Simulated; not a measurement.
Isolated molecules relaxed with PBE0-D4/def2-TZVP; ΔE leaves out vibrations. CCSD(T)/CBS is the MP2 limit (def2-TZVPP, def2-QZVPP) plus CCSD(T) − MP2 in def2-TZVPP, frozen cores. Functionals use def2-TZVPP. Each species was taken in one conformer, which may not be the lowest. Close contacts that the SMILES don't draw, and that count in the energies: H···B 1.47 Å in `OCB[SiH2]F`.

Reaction (substitution at a C–B bond): `OCB[SiH2]F` + `NC=C=O` → `O=C=CNCO` + `B[SiH2]F`

`OCB[SiH2]F`:

Z-matrix (Å, degrees):
```
C
B 1 1.491
O 1 1.363 2 127.1
H 1 1.244 2 64.4 3 -100.1
H 1 1.088 2 122.7 3 172.2
Si 2 1.998 1 119.7 3 -175.9
H 2 1.201 1 117.8 3 7.6
H 3 0.963 1 108.6 2 6.5
F 6 1.614 2 109.8 1 -1.6
H 6 1.489 2 110.6 1 116.8
H 6 1.488 2 114.3 1 -121.3
```

`NC=C=O`:

```xyz
7

N     0.455    0.847    0.630
C     0.171   -0.497    0.249
C    -0.574   -0.772   -0.801
O    -1.234   -0.984   -1.730
H     0.980    1.360   -0.063
H    -0.366    1.373    0.893
H     0.568   -1.327    0.822
```

`O=C=CNCO`:

```xyz
11

O     0.784    3.009   -0.120
C     0.673    1.957   -0.592
C     0.598    0.739   -1.094
N     0.607   -0.399   -0.247
C    -0.640   -0.725    0.390
O    -0.494   -2.007    0.943
H     0.526    0.632   -2.171
H     1.377   -0.420    0.407
H    -1.417   -0.697   -0.386
H    -0.926   -0.004    1.178
H    -1.088   -2.085    1.692
```

`B[SiH2]F`:

Z-matrix (Å, degrees):
```
Si
F 1 1.607
B 1 2.000 2 113.6
H 1 1.490 2 107.3 3 -121.7
H 1 1.490 2 107.3 3 121.8
H 3 1.197 1 118.1 2 179.8
H 3 1.194 1 124.1 2 -0.2
```

Question: Is it downhill or uphill in electronic energy at CCSD(T)/CBS, and by how much? (Estimate.)

Answer: the program gave: Uphill: ΔE = +46.3 kJ/mol.

Question: What do these levels give: ωB97M-V, PBE0, MP2/def2-TZVPP, CCSD/def2-TZVPP, CCSD(T)/def2-TZVPP, HF/CBS(def2)? (Best estimate.)

Answer: Computed: ωB97M-V 53.9, PBE0 59.8, MP2/def2-TZVPP 47.1, CCSD/def2-TZVPP 38.0, CCSD(T)/def2-TZVPP 43.7, HF/CBS(def2) 9.1 kJ/mol.

Largest T1 diagnostic among the species: 0.015.

From PBE to PBE0 (25 % exact exchange), in def2-TZVPP and without D4, ΔE moves by −9.3 kJ/mol. In def2-TZVPP, CCSD(T) changes the Hartree–Fock value by +34.3 kJ/mol (the triples alone add +5.7 kJ/mol) and MP2 changes it by +37.7 kJ/mol.

Wall times of runs on species here (7 to 11 atoms): PBE0-D4/def2-TZVPP single point (4 runs), 1.1 to 2.8 s each; B97M-V/def2-TZVPP single point (3 runs), 3.2 to 6.5 s each; wB97M-V/def2-TZVPP single point (4 runs), 3.9 to 11 s each; PBE0-D4/def2-TZVP relaxation (4 runs), 6.5 to 40 s each; PBE0-D4/def2-TZVP vibrational analysis (3 runs), 31 s to 1.9 min each; CCSD(T)/def2-TZVPP single point (4 runs), 11 s to 4.1 min each. They ran on 2 to 4 threads of various Arm Neoverse and Intel Xeon processors. The hosts were shared, and the program was a development build.
